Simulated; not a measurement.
The gradient vanishes at this geometry of CH2AlO (charge +1) (point group C2v).

```xyz
5

Al     1.0747    -0.0172    -0.1212
O      2.7120    -0.0442    -0.3081
C     -0.8662     0.0141     0.0984
H     -1.4370    -0.8387     0.4929
H     -1.4833     0.8859    -0.1620
```
Charge +1, spin multiplicity 1.

Problem. A frequency calculation with PBE-D3(BJ)/def2-TZVP, restricted follows. What does it show?

Solution. Minimum. Modes (cm⁻¹): 84, 119, 587, 648, 838, 974, 1332, 3021, 3124. The finite-difference Hessian keeps the D3 coordination weights fixed. Another start of this set ends 67.3 kcal/mol lower at this level (bonds 1 Al–C, 2 Al–H, 1 C–O; C2v).
